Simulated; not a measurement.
Pa LV, 37 electrons, occupied as [Kr] 4d1 (the NIST ground configuration).

Method: scalar-relativistic Kohn-Sham, BLYP, spin-polarised, spherical densities, finite nucleus; open shells are filled with parallel spins first (spin-orbit coupling, left out, can overturn this in heavy ions); Fermi nuclear charge, rms radius 5.6995 fm; computed with a radial shooting solver on a logarithmic mesh with Libxc functionals.

Energy parts (eV):
| part | energy |
|---|---|
| total | -679512.65 |
| kinetic | 804472.78 |
| electron-nucleus | -1600832.12 |
| Hartree | 126227.85 |
| exchange-correlation | -9381.18 |

Orbitals (lengths in bohr, moments of r in powers of bohr; <r^-3> diverges for s and p1/2; r(max) is where P^2 peaks):
| orbital | occ. | eigenvalue (eV) | r(max) | <r^2> | <1/r> | <r^-3> |
|---|---|---|---|---|---|---|
| 1s up | 1 | -115844.5 | 0.008291 | 0.0002701 | 120.2 | - |
| 1s down | 1 | -115844.5 | 0.008291 | 0.0002701 | 120.2 | - |
| 2s up | 1 | -23962.57 | 0.04911 | 0.004033 | 28.36 | - |
| 2s down | 1 | -23960.98 | 0.04911 | 0.004033 | 28.36 | - |
| 2p up | 3 | -20484.71 | 0.04182 | 0.003581 | 23.84 | 45430 |
| 2p down | 3 | -20483.35 | 0.04182 | 0.003581 | 23.84 | 45430 |
| 3s up | 1 | -8114.131 | 0.1381 | 0.02521 | 10.61 | - |
| 3s down | 1 | -8113.274 | 0.1381 | 0.02520 | 10.61 | - |
| 3p up | 3 | -7137.318 | 0.1402 | 0.02665 | 9.344 | 11350 |
| 3p down | 3 | -7136.356 | 0.1402 | 0.02664 | 9.345 | 11360 |
| 3d up | 5 | -6302.510 | 0.1141 | 0.02191 | 8.679 | 1280 |
| 3d down | 5 | -6301.119 | 0.1141 | 0.02190 | 8.679 | 1280 |
| 4s up | 1 | -3823.148 | 0.2932 | 0.09945 | 5.119 | - |
| 4s down | 1 | -3818.663 | 0.2931 | 0.09945 | 5.119 | - |
| 4p up | 3 | -3462.206 | 0.3069 | 0.1091 | 4.635 | 3861 |
| 4p down | 3 | -3457.757 | 0.3069 | 0.1092 | 4.634 | 3860 |
| 4d up | 1 | -3130.482 | 0.3006 | 0.1080 | 4.325 | 430.3 |
| 4d down | 0 | -3126.037 | 0.3006 | 0.1081 | 4.325 | 430.4 |

The highest occupied level is 4d up at -3130.5 eV. The density falls to 0.001 e/bohr^3 at r = 0.83 bohr. The electron density at the nucleus is 6.305e+06 e/bohr^3 (large components only). For comparison, the ionisation energy in NIST's Atomic Spectra Database is 3193 eV (theoretical). In exact Kohn-Sham theory the highest level is minus the ionisation energy, but local and semilocal functionals leave it too shallow, through self-interaction and a potential that decays too fast; potentials with the right tail come closer. The spin density at the nucleus is -43.15 e/bohr^3 (1s -3.41, 2s -31.42, 3s -4.49, 4s -3.83). Summed over all electrons, <r^2> = 1.421 bohr^2, which gives a Langevin (diamagnetic) susceptibility term of -1.13 x 10^-6 cm^3/mol. Spin moment in Bohr magnetons: 1.

Timing: the calculation behind this needed 0.18 s of wall time on one thread (processor not recorded).
